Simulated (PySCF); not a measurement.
From one molecule to another.

First species: C4H6FN2 (charge +1).
Bonds: C1–C2, C2–C3 (aromatic), C3–N4 (aromatic), N4–C5 (aromatic), C5–F6, C5–N7 (aromatic), C2–N7 (aromatic). Hydrogens: H8, H9, H10 on C1; H11 on C3; H12 on N4; H13 on N7.

Second species: 1,1,2-trimethoxyethane, C5H12O3.
InChI=1S/C5H12O3/c1-6-4-5(7-2)8-3/h5H,4H2,1-3H3

Levels: PBE0/def2-SVPD for HOMO energy, LUMO energy, HOMO–LUMO gap, static isotropic polarisability and electronic spatial extent ⟨r²⟩ about the centre of nuclear charge; TDDFT PBE0/def2-SVPD for lowest singlet excitation; TDA PBE0/def2-SVPD for lowest triplet excitation (Tamm–Dancoff); GFN2-xTB for rotational constant A and rotational constant C. Geometries: GFN2-xTB. Each species is one conformer at its optimised geometry, gas phase, non-relativistic unless stated; the electronic structure was computed with PySCF and density fitting.

Dipoles, sizes and rotational constants follow the conformer. The torsions of the flexible species, by atom-mapped SMILES:
- `[CH3:1][O:2][CH2:3][CH:4]([O:5][CH3:6])[O:7][CH3:8]`: C1–O2–C3–C4 66°, O2–C3–C4–O5 163°, C3–C4–O5–C6 169°, C3–C4–O7–C8 56°

Which has the higher LUMO energy?

The second: 0.66 eV against -5.36 eV, a difference of 6.02 eV.

Which of the two has the higher S1 energy, and by how much?

The second: 6.88 eV against 6.11 eV, a difference of 0.77 eV.

Which of the two has the higher ⟨r²⟩, and by how much?

The second: 1153 bohr² against 704 bohr², a difference of 449 bohr².

Which has the higher rotational constant C?

The first: 1.595 GHz against 1.128 GHz, a difference of 0.467 GHz.

Which has the higher HOMO energy?

The second: -7.31 eV against -12.26 eV, a difference of 4.95 eV.

Which has the higher rotational constant A?

The first: 6.783 GHz against 3.265 GHz, a difference of 3.518 GHz.

Which has the higher T1 energy?

The second: 6.75 eV against 4.47 eV, a difference of 2.28 eV.

Which of the two has the higher HOMO–LUMO gap, and by how much?

The second: 7.97 eV against 6.90 eV, a difference of 1.07 eV.

On the first: The vertical singlet–triplet gap S1 − T1 is 1.64 eV (TDDFT singlet less Tamm–Dancoff triplet; S1: HOMO→LUMO, weight 0.97; T1: HOMO→LUMO, weight 0.97). The principal polarisabilities are 36.1, 58.2 and 69.5 au; their mean is the isotropic value.

On the second: No computed singlet falls in the visible range (750 to 380 nm, 1.65 to 3.26 eV); S1 lies 3.62 eV above its blue end. In wavenumbers S1 is 55500 cm⁻¹ (1 eV = 8065.54 cm⁻¹).

Time and hardware: of two timed runs behind this (TDDFT PBE0/def2-SVPD; inputs of 13 to 20 atoms), the shorter needed 41 s of wall time and the longer 65 s, on one thread of Arm Neoverse V1 (where recorded). Some hosts were shared, so the times are rough.
